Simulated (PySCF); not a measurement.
Structure from NMR data

An unknown has the formula C4H11F3OSi2. Its calculated NMR data are:

1H NMR (300 MHz, computed): δ 4.95 (m, 1H), 4.00 (d, 3H), 3.96 (s, 3H), 1.34 (d, 3H), 0.23 (m, 1H).

13C{1H} NMR (computed): δ 138.0 (C), 55.0 (CH3), 12.9 (CH3), 2.7 (CH).

Computational details: structure optimised with GFN2-xTB, σ from GIAO-PBE0/pcSseg-1, in PySCF 2.14.0 with density-fitted response routines (fast rotation and ring inversion assumed for equivalent nuclei, a single conformation, no relativistic terms, gas phase).

Scale: 1H (σref 31.72), 13C (σref 186.93) vs TMS (reference shieldings calculated alike).

Problem. Which of these isomers gave the spectra?
A. CC(C)(O[SiH2][SiH3])C(F)(F)F
B. CO[Si@@H]([C@@H](C)[SiH3])C(F)(F)F
C. C[Si](C)(C)O[SiH2]C(F)(F)F

Solution. B. 

- Rings plus π bonds: 0.
- 4 carbon signals for 4 carbons: no two carbons are equivalent.
- Carbon types of the structure: 1 × C, 1 × CH, 2 × CH3, leaving 4 H on heteroatoms.
- δC 138.0: CF3 carbon; 3 electronegative neighbours deshield it.
- δC 12.9: methyl carbon; aliphatic region, no heteroatom directly attached.
- δC 2.7: sp3 CH bonded to 2 Si; an electropositive neighbour leaves it electron-rich and shielded.
- δH 3.96: hydrogen on a methyl carbon bonded to O; its carbon carries O, an electronegative neighbour.
- δH 0.23: hydrogen on an sp3 CH bonded to 2 Si; an electropositive neighbour shields it, as in TMS itself.

The others: C[Si](C)(C)O[SiH2]C(F)(F)F would give 2 carbon signals, not 4; CC(C)(O[SiH2][SiH3])C(F)(F)F would give 3 carbon signals, not 4.

Splittings by 19F in the carbon and heteronuclear signals aren't shown, as no couplings were computed. Shifts are as computed. Against solution values, carbons near 30 ppm lie about +3 ppm off and those near 130 ppm about +5 ppm. Of 1211 compounds with measured shifts, 218 miss one by over three times the rms of a fit or turn the order of signals round; such compounds aren't used in these exercises. Multiplicities follow the n + 1 count of equivalent neighbours, as no J values were calculated; m marks all less simple cases, F and P coupling included.

Time and hardware: 3 timed runs behind this (PBE0/pcSseg-1 NMR shielding; inputs of 21 atoms) took 58 s to 2.5 min of wall time each, on one thread of various AMD EPYC and Arm Neoverse processors. The hosts were shared, so the times are rough.
